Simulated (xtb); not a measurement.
H$_{3}$BF$_{3}$N, charge -1, doublet, at the geometry of the source list (a state made from the parent by changing its charge; the spin is typed, not shown lowest). Base run: GFN2-xTB run with xtb.

Geometry (Å):
```xyz
8

B     -0.1045     0.5298     0.6698
F      1.1530     0.8864     1.0061
F     -0.7321    -0.2282     1.5935
F     -0.8543     1.5383     0.1773
N      0.1054    -0.5343    -0.6755
H     -0.5113    -0.2285    -1.4232
H     -0.1330    -1.4762    -0.3773
H      1.0768    -0.4873    -0.9707
```
Charge -1, spin multiplicity 2.
All else is at xtb's defaults.
Base energy -19.97285 Eh.

Variants of this job, named by their change:

| change | ΔE vs base (eV) | SCF cycles |
|---|---|---|
| base | 0.00 | 11 |
| charge = -2; multiplicity = 1 | 9.06 | 12 |
| charge = -1; multiplicity = 4 | 14.65 | 12 |
| charge = 0; multiplicity = 1 | -1.81 | 11 |
| charge = 1; multiplicity = 2 | 14.84 | 17 |
| charge = 0; multiplicity = 3 | 9.78 | 14 |

All states are at the same geometry, so the differences are vertical. In GFN-xTB differences between charges lack an empirical shift and aren't ionisation energies, and spin states lack spin polarisation.
